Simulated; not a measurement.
`CN[SiH2]F` from Hartree–Fock to CCSD(T)

| atom | x (Å) | y (Å) | z (Å) |
| --- | --- | --- | --- |
| C1 | 0.085 | 1.322 | 0.479 |
| N2 | 0.568 | 0.146 | -0.217 |
| Si3 | -0.307 | -1.283 | -0.455 |
| F4 | -0.424 | -2.225 | 0.841 |
| H5 | -1.007 | 1.313 | 0.492 |
| H6 | 0.396 | 2.238 | -0.032 |
| H7 | 0.427 | 1.374 | 1.518 |
| H8 | 1.567 | 0.128 | -0.342 |
| H9 | 0.397 | -2.083 | -1.483 |
| H10 | -1.703 | -0.929 | -0.801 |

Charge 0, multiplicity 1. The structure was optimised at the PBE0-D4/def2-TZVP level. It is one conformer, not always the lowest. Frozen core, restricted reference. CBS rows extrapolate triple and quadruple zeta.

```tsv
basis	HF (Eh)	MP2 corr.	CCSD corr.	(T)	CCSD(T) total
def2-TZVPP	?	-0.76369	-0.79820	-0.02641	?
def2-QZVPP	?	?	-0.85069	-0.03035	?
CBS(def2)	-484.39245	-0.86925	?	-0.03327	?
```

**Question.** Fill in the withheld values. (Estimate.)

**Answer.** Computed: def2-TZVPP HF (Eh): -484.37045; def2-TZVPP CCSD(T) total: -485.19506; def2-QZVPP HF (Eh): -484.38979; def2-QZVPP MP2 corr.: -0.82433; def2-QZVPP CCSD(T) total: -485.27083; CBS(def2) CCSD corr.: -0.88958; CBS(def2) CCSD(T) total: -485.31530.

Wall times of runs on this molecule (10 atoms): PBE0-D4/def2-TZVPP single point, 2.4 s; PBE0-D4/def2-TZVP relaxation, 40 s. They ran on 2 threads of AMD EPYC 7R13. The hosts were shared, so the times are rough. The program was a development build.
